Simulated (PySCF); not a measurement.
The dipole of `N[SiH2][Si@H](CCC)Cl` from its density and from atomic charges.

Coordinates (GFN2-xTB, Å) and charges (e) from the PBE0/pcSseg-1 density (PySCF):

```json
{"atom": "C1", "x": "-2.066", "y": "0.815", "z": "0.591", "Mulliken": "-0.3000", "IAO": "-0.4138", "Hirshfeld": "-0.1156", "ESP-fitted": "-0.2530"}
{"atom": "C2", "x": "-2.139", "y": "-0.638", "z": "0.143", "Mulliken": "-0.2679", "IAO": "-0.2390", "Hirshfeld": "-0.0644", "ESP-fitted": "+0.1896"}
{"atom": "C3", "x": "-0.787", "y": "-1.346", "z": "0.216", "Mulliken": "-0.5266", "IAO": "-0.5299", "Hirshfeld": "-0.1585", "ESP-fitted": "-0.1413"}
{"atom": "Si4", "x": "0.571", "y": "-0.557", "z": "-0.872", "Mulliken": "+0.4792", "IAO": "+0.6293", "Hirshfeld": "+0.2804", "ESP-fitted": "+0.1571"}
{"atom": "Cl5", "x": "1.839", "y": "-2.091", "z": "-1.377", "Mulliken": "-0.3505", "IAO": "-0.3275", "Hirshfeld": "-0.1348", "ESP-fitted": "-0.1972"}
{"atom": "Si6", "x": "1.792", "y": "1.142", "z": "0.119", "Mulliken": "+0.5071", "IAO": "+0.6092", "Hirshfeld": "+0.2748", "ESP-fitted": "+0.6149"}
{"atom": "N7", "x": "3.108", "y": "0.383", "z": "0.927", "Mulliken": "-0.6325", "IAO": "-0.8374", "Hirshfeld": "-0.3199", "ESP-fitted": "-1.0138"}
{"atom": "H8", "x": "-1.629", "y": "0.884", "z": "1.584", "Mulliken": "+0.1180", "IAO": "+0.1388", "Hirshfeld": "+0.0396", "ESP-fitted": "+0.0661"}
{"atom": "H9", "x": "-1.456", "y": "1.400", "z": "-0.094", "Mulliken": "+0.1214", "IAO": "+0.1265", "Hirshfeld": "+0.0352", "ESP-fitted": "+0.0401"}
{"atom": "H10", "x": "-3.062", "y": "1.252", "z": "0.623", "Mulliken": "+0.1231", "IAO": "+0.1456", "Hirshfeld": "+0.0444", "ESP-fitted": "+0.0678"}
{"atom": "H11", "x": "-2.516", "y": "-0.681", "z": "-0.881", "Mulliken": "+0.1236", "IAO": "+0.1315", "Hirshfeld": "+0.0360", "ESP-fitted": "-0.0169"}
{"atom": "H12", "x": "-2.854", "y": "-1.169", "z": "0.778", "Mulliken": "+0.1231", "IAO": "+0.1361", "Hirshfeld": "+0.0397", "ESP-fitted": "-0.0294"}
{"atom": "H13", "x": "-0.458", "y": "-1.363", "z": "1.257", "Mulliken": "+0.1475", "IAO": "+0.1443", "Hirshfeld": "+0.0381", "ESP-fitted": "+0.0529"}
{"atom": "H14", "x": "-0.928", "y": "-2.390", "z": "-0.076", "Mulliken": "+0.1549", "IAO": "+0.1551", "Hirshfeld": "+0.0397", "ESP-fitted": "+0.0433"}
{"atom": "H15", "x": "-0.048", "y": "-0.199", "z": "-2.159", "Mulliken": "-0.0313", "IAO": "-0.1173", "Hirshfeld": "-0.0813", "ESP-fitted": "-0.0531"}
{"atom": "H16", "x": "2.187", "y": "2.160", "z": "-0.876", "Mulliken": "-0.1002", "IAO": "-0.1541", "Hirshfeld": "-0.0968", "ESP-fitted": "-0.1727"}
{"atom": "H17", "x": "1.089", "y": "1.864", "z": "1.184", "Mulliken": "-0.0878", "IAO": "-0.1250", "Hirshfeld": "-0.0808", "ESP-fitted": "-0.1191"}
{"atom": "H18", "x": "3.580", "y": "-0.390", "z": "0.486", "Mulliken": "+0.2024", "IAO": "+0.2638", "Hirshfeld": "+0.1035", "ESP-fitted": "+0.3597"}
{"atom": "H19", "x": "3.768", "y": "0.933", "z": "1.453", "Mulliken": "+0.1964", "IAO": "+0.2637", "Hirshfeld": "+0.1205", "ESP-fitted": "+0.4050"}
```

Problem. Compute μ = Σ q r for each scheme (1 e·Å = 4.803 D) and compare with the dipole of the full density.

Solution. The full density gives (-0.43, 1.03, 0.98) D, 1.49 D in size; dipole vectors point from the negative to the positive end.

```json
{"scheme": "Mulliken", "μx": "-1.39", "μy": "3.83", "μz": "0.28", "size (D)": "4.08", "share of the full size (%)": "275", "angle to the full dipole (°)": "37"}
{"scheme": "IAO", "μx": "-1.37", "μy": "2.43", "μz": "0.07", "size (D)": "2.79", "share of the full size (%)": "187", "angle to the full dipole (°)": "40"}
{"scheme": "Hirshfeld", "μx": "-0.33", "μy": "0.61", "μz": "0.42", "size (D)": "0.81", "share of the full size (%)": "55", "angle to the full dipole (°)": "12"}
{"scheme": "ESP-fitted", "μx": "-0.46", "μy": "1.08", "μz": "0.97", "size (D)": "1.52", "share of the full size (%)": "102", "angle to the full dipole (°)": "2"}
```

Problem. Which set comes closest?

Solution. Length of the difference vector: ESP-fitted 0.06 D, Hirshfeld 0.71 D, IAO 1.91 D, Mulliken 3.04 D. Closest: ESP-fitted. ESP charges are fitted to the potential around the molecule, whose slowest-falling term is the dipole's. 

Problem. What is left for the Hirshfeld atoms' own dipoles?

Solution. The Hirshfeld atoms' densities add up to the full density, so μ = Σ q r + Σ (atomic dipoles). The atomic dipoles sum to (-0.43, 1.03, 0.98) − (-0.33, 0.61, 0.42) = (-0.10, 0.42, 0.56) D, 0.71 D in size.

Problem. With the origin at the mean of the coordinates, (-0.001, 0.000, 0.159) Å, which are the largest single terms, by size, of the IAO dipole along the direction of the full one?

Solution. Cl5 +4.71, Si4 -3.72, C1 -2.87, C3 +1.71, H10 +1.44 D; all 19 atoms together +2.13 D. The single terms depend on the origin, their sum doesn't.

Problem. Give the size of the full dipole in other units.

Solution. 1.49 D = 0.585 au = 0.309 e·Å = 4.96 × 10⁻³⁰ C·m.

The structure is a single GFN2-xTB conformer in the gas phase; no vibrational or solvent corrections.

The values belong to the conformer `[CH3:1][CH2:2][CH2:3][Si@H:4]([Cl:5])[SiH2:6][NH2:7]`: C1–C2–C3–Si4 -60°, C2–C3–Si4–Cl5 -151°, C3–Si4–Si6–N7 88°, H–N7–Si6–Si4 40°, H–N7–Si6–Si4 -179°.

Run time: the PBE0/pcSseg-1 NMR shielding run behind this (19 atoms in its input) took 43 s of wall time on one thread of Arm Neoverse V2, with a peak memory of 0.92 GiB. The host was shared, so the time is rough.
